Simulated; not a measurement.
Exchange energies: the exact (Fock) value of the Kohn-Sham orbitals and density-functional approximations, as 100 (|E| - |E exact|)/|E exact|, negative where the magnitude is too small. Species: Yb2+ [Xe] 4f14; Am [Rn] 5f7 7s2; Cl2+ [Ne] 3s2 3p3. Calculated with a radial shooting solver on a logarithmic mesh with Libxc functionals: non-relativistic Kohn-Sham, exchange-only PBE, spin-polarised, spherical densities, point nucleus. Every spin shell is full or empty, so the densities are truly spherical. Functionals are evaluated on that one density, not self-consistently.

| functional | Yb2+ | Am | Cl2+ |
|---|---|---|---|
| exact (hartree) | -275.523 | -454.699 | -26.8791 |
| LDA | -3.80 | -3.51 | -7.87 |
| PBE | -0.09 | -0.32 | -0.55 |
| PBEsol | -1.64 | -1.67 | -3.46 |
| revPBE | +0.01 | -0.25 | -0.14 |
| PW91 | +0.31 | +0.05 | -0.13 |
| PW86 | -0.06 | -0.44 | +0.47 |
| WC | -0.40 | -0.57 | -1.58 |
| SOGGA | -1.65 | -1.67 | -3.51 |
| B86b | +0.28 | -0.01 | +0.07 |
| G96 | +0.72 | +0.48 | +0.08 |
| EV93 | -0.20 | -0.55 | +1.17 |
| APBE | +0.54 | +0.22 | +0.57 |
| r2SCAN | +0.05 | -0.22 | 0.00 |
| Tao-Mo | -0.58 | -0.82 | -0.17 |
| TASK | -1.77 | -1.71 | -2.98 |

Timing: 3 timed runs behind this needed 0.1 to 0.32 s of wall time each, on one thread (processor not recorded).
